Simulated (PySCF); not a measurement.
These 3 structures share the formula C7H12O2. Theory: PBE0-D3(BJ)/def2-SVP geometry optimisation, gas phase (PySCF 2.14.0). One conformer each; no zero-point energy, no entropy. No frequencies were run at this level. Point groups hold within 0.08 Å.

**Question.** Rank from lowest to highest electronic energy at this level (kcal/mol).
A. `CC(C)(C)[C@@H]1COC1=O`
B. `[CH3:1][CH:2]([CH3:3])[C@H:4]([CH3:5])[C:6](=[O:7])[CH:8]=[O:9]` with C1–C2–C4–C5 -52°, C2–C4–C6–O7 31°, C4–C6–C8–O9 5°
C. `[CH2:1]=[C:2]([CH3:3])[C:4](=[O:5])[O:6][CH:7]([CH3:8])[CH3:9]` with C1–C2–C4–O5 1°, C2–C4–O6–C7 180°, C4–O6–C7–C8 -82° (isopropyl methacrylate)

**Answer.** C (0.0), A (0.4), B (12.3).

As drawn, the lowest has a C(=O)–O unit and a C=C bond outside aromatic rings, which the highest lacks. Neighbours under 2.5 kcal/mol apart (C=C(C)C(=O)OC(C)C and CC(C)(C)[C@@H]1COC1=O) can change places with a better method, another conformer or zero-point energy.

| SMILES | E (Eh) | E rel (kcal/mol) | dipole (D) | point group | A, B, C (MHz) |
| --- | --- | --- | --- | --- | --- |
| C=C(C)C(=O)OC(C)C | -423.63733 | 0.0 | 1.89 | C1 | 2976, 1001, 841.3 |
| CC(C)(C)[C@@H]1COC1=O | -423.63673 | 0.4 | 4.06 | C1 | 2500, 1372, 1123 |
| CC(C)[C@H](C)C(=O)C=O | -423.61767 | 12.3 | 1.16 | C1 | 2381, 1086, 965.3 |

**Question.** As an exercise, what shares would exp(−E/RT) give at 1000 K from these electronic energies alone (no entropy, no degeneracies)?

**Answer.** RT = 1.987 kcal/mol: C=C(C)C(=O)OC(C)C 54.7 %, CC(C)(C)[C@@H]1COC1=O 45.2 %, CC(C)[C@H](C)C(=O)C=O 0.1 %.

Cost: 3 timed runs behind this (PBE0-D3(BJ)/def2-SVP geometry optimisation; inputs of 21 atoms) took 2.9 to 3.4 min of wall time each, on one thread of Intel Xeon at 2.7 GHz (where recorded). Some hosts were shared with other jobs.
